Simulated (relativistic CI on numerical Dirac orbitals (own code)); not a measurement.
Radial Dirac CI calculation of Hf XXVI.

Command:

```sh
python run_levels.py task.json out
```

Input:

```
atom Hf  Z=72  charge=25  electrons=47
nucleus A=180  rms_radius_fm=5.3470
hamiltonian dirac-coulomb  breit=off  qed=on  c_scale=1
orbitals kli  potential=per-configuration
slater_scale 1
correlation none
mixing on
grid step=0.0125 r_max=3.85
scf mixing=0.4 start=green max_iterations=150 tolerance=2e-08 node_fill=0.2
configurations
  [Kr] 4d10 4f
  [Kr] 4d10 5s
  [Kr] 4d9 4f2
end
```

Output:

```
SCF 1: [Kr] 4d10 4f
 iter      energy (Ha)   residual   last orbital (Ha)
    1    -14614.370005   6.54e+00    -56.40720
    2    -14768.784536   3.37e+00    -40.66074
    3    -14819.815975   2.61e-01    -28.03428
    4    -14820.322517   1.57e-01    -28.61795
    5    -14820.355885   1.15e-02    -28.01875
    6    -14820.352349   4.80e-04    -27.98231
    7    -14820.352519   3.29e-04    -27.97807
    8    -14820.352654   1.51e-06    -27.97942
    9    -14820.352655   2.93e-06    -27.97942
   10    -14820.352654   4.87e-09    -27.97941
SCF 2: [Kr] 4d10 5s
 iter      energy (Ha)   residual   last orbital (Ha)
    1    -14619.831015   6.49e+00    -36.44046
    2    -14766.574955   3.36e+00    -29.93134
    3    -14815.845195   2.45e-01    -24.23161
    4    -14816.255234   1.46e-01    -24.27747
    5    -14816.279556   1.04e-02    -23.95176
    6    -14816.276683   4.27e-04    -23.94006
    7    -14816.276760   2.63e-04    -23.93732
    8    -14816.276863   6.62e-06    -23.93764
    9    -14816.276862   2.84e-06    -23.93764
   10    -14816.276861   8.94e-09    -23.93763
SCF 3: [Kr] 4d9 4f2
 iter      energy (Ha)   residual   last orbital (Ha)
    1    -14604.896232   6.56e+00    -56.40720
    2    -14761.175494   3.38e+00    -40.58702
    3    -14812.464352   2.70e-01    -27.96283
    4    -14813.006309   1.58e-01    -28.56734
    5    -14813.040751   1.26e-02    -27.95912
    6    -14813.036811   6.44e-04    -27.91857
    7    -14813.037071   3.79e-04    -27.91462
    8    -14813.037227   2.54e-06    -27.91614
    9    -14813.037228   3.38e-06    -27.91614
   10    -14813.037227   5.17e-09    -27.91612
orbital energies (Ha): 3d5/2 -90.3160  4s -47.0529  4p1/2 -43.6344  4p3/2 -41.1446  4d3/2 -35.5094  4d5/2 -35.0065  4f5/2 -28.1013  4f7/2 -27.9794
configuration averages (Ha): Dirac-Coulomb, Breit, QED
  4d10 4f                     -14820.352654    0.000000   10.566198
  4d10 5s                     -14816.276861    0.000000   10.580484
  4d9 4f2                     -14813.037227    0.000000   10.566342
levels: no., configuration, term, J, E (cm-1), weight
   1 4d10 4f                2F*  5/2              0.0  1.00
   2 4d10 4f                2F*  7/2          25289.9  1.00
   3 4d10 5s                2S   1/2         912088.0  1.00
   4 4d9 4f2                4F   3/2        1455370.9  0.94
   5 4d9 4f2                4F   5/2        1459677.7  0.68
   6 4d9 4f2                4F   7/2        1472878.4  0.57
   7 4d9 4f2                2G   7/2        1490824.5  0.26
   8 4d9 4f2                4F   9/2        1491485.6  0.57
   9 4d9 4f2                4K   13/2       1499011.4  0.47
  10 4d9 4f2                4D   5/2        1500411.0  0.41
  11 4d9 4f2                2G   9/2        1503755.9  0.32
  12 4d9 4f2                2F   5/2        1504851.7  0.40
  13 4d9 4f2                4K   15/2       1509429.2  0.78
  14 4d9 4f2                4D   3/2        1510264.8  0.61
lowest total energy -14809.852301 Ha
end: converged
```

Against the reference input this run has: Breit term off, end of the grid at 3.85 bohr, node fill of the KLI weights 0.2. The reference run ends at -14794.273670 Ha with Breit and QED terms.
